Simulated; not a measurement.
Results of a calculation; reference values are marked as such.
All-electron atom: Zn II in [Ar] 3d10 4s0.75 4d0.25 (fractional occupations, a model configuration).

Code: a radial shooting solver on a logarithmic mesh with Libxc functionals. Model: Dirac Kohn-Sham, PBE, spin-unpolarised, spherical densities, finite nucleus; open shells are shared between the two j in proportion to 2j + 1; Fermi nuclear charge, rms radius 3.9283 fm.

Energy parts (hartree):
total: -1795.60440
kinetic: 1828.95273
electron-nucleus: -4320.40456
Hartree: 767.17138
exchange-correlation: -71.32395

Orbitals (lengths in bohr, moments of r in powers of bohr; r(90%) holds 90 % of the orbital's charge):
1s1/2: occ. 2; eigenvalue (hartree) -350.3786; <r> 0.05031; <1/r> 30.23; r(90%) 0.0899; <r^4> 0.00002983
2s1/2: occ. 2; eigenvalue (hartree) -42.95395; <r> 0.2260; <1/r> 6.621; r(90%) 0.350; <r^4> 0.006324
2p1/2: occ. 2; eigenvalue (hartree) -37.87521; <r> 0.1959; <1/r> 6.578; r(90%) 0.321; <r^4> 0.004511
2p3/2: occ. 4; eigenvalue (hartree) -36.99781; <r> 0.1993; <1/r> 6.421; r(90%) 0.326; <r^4> 0.004779
3s1/2: occ. 2; eigenvalue (hartree) -5.15734; <r> 0.6813; <1/r> 2.094; r(90%) 1.02; <r^4> 0.4705
3p1/2: occ. 2; eigenvalue (hartree) -3.55001; <r> 0.7065; <1/r> 1.961; r(90%) 1.09; <r^4> 0.6178
3p3/2: occ. 4; eigenvalue (hartree) -3.43763; <r> 0.7173; <1/r> 1.923; r(90%) 1.11; <r^4> 0.6573
3d3/2: occ. 4; eigenvalue (hartree) -0.78761; <r> 0.8889; <1/r> 1.528; r(90%) 1.56; <r^4> 3.130
3d5/2: occ. 6; eigenvalue (hartree) -0.77439; <r> 0.8963; <1/r> 1.517; r(90%) 1.57; <r^4> 3.251
4s1/2: occ. 0.75; eigenvalue (hartree) -0.55274; <r> 2.368; <1/r> 0.5490; r(90%) 3.57; <r^4> 68.93
4p1/2: occ. 0; eigenvalue (hartree) -0.32080; <r> 3.073; <1/r> 0.4179; r(90%) 4.73; <r^4> 210.9
4p3/2: occ. 0; eigenvalue (hartree) -0.31598; <r> 3.113; <1/r> 0.4119; r(90%) 4.79; <r^4> 221.5
4d3/2: occ. 0.1; eigenvalue (hartree) -0.11359; <r> 6.424; <1/r> 0.1945; r(90%) 9.78; <r^4> 3718
4d5/2: occ. 0.15; eigenvalue (hartree) -0.11340; <r> 6.438; <1/r> 0.1942; r(90%) 9.79; <r^4> 3745
5s1/2: occ. 0; eigenvalue (hartree) -0.16095; <r> 6.404; <1/r> 0.2030; r(90%) 9.26; <r^4> 3119

The highest occupied level is 4d5/2 at -3.086 eV. The configuration is held as typed, so some empty levels lie below it. The density falls to 0.001 e/bohr^3 at r = 3.58 bohr. Summed over all electrons, <r^2> = 32.52 bohr^2, which gives a Langevin (diamagnetic) susceptibility term of -25.8 x 10^-6 cm^3/mol. The electron density at the nucleus is 2.508e+04 e/bohr^3.

Time and hardware: the run behind this needed 0.18 s of wall time on one thread (processor not recorded).
